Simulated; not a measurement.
The gradient vanishes at this geometry of C2H6Ge (drawn as C=[CH][GeH3]) (point group Cs).

```xyz
9

C      1.5481    -0.1804    -0.3266
C      0.5517     0.0809     0.5260
Ge    -1.3305     0.0939     0.0099
H      1.3661    -0.4063    -1.3812
H      2.5953    -0.1807    -0.0092
H      0.7924     0.3008     1.5719
H     -1.9591     1.4846     0.2769
H     -2.1275    -0.9518     0.8297
H     -1.4365    -0.2409    -1.4974
```
Charge 0, spin multiplicity 1.

### Question
Minimum or saddle, according to PBE/def2-TZVP, restricted?

### Answer
Minimum. Vibrational wavenumbers (cm⁻¹): 121, 249, 399, 511, 615, 627, 799, 844, 856, 943, 989, 1000 (the lowest ones).
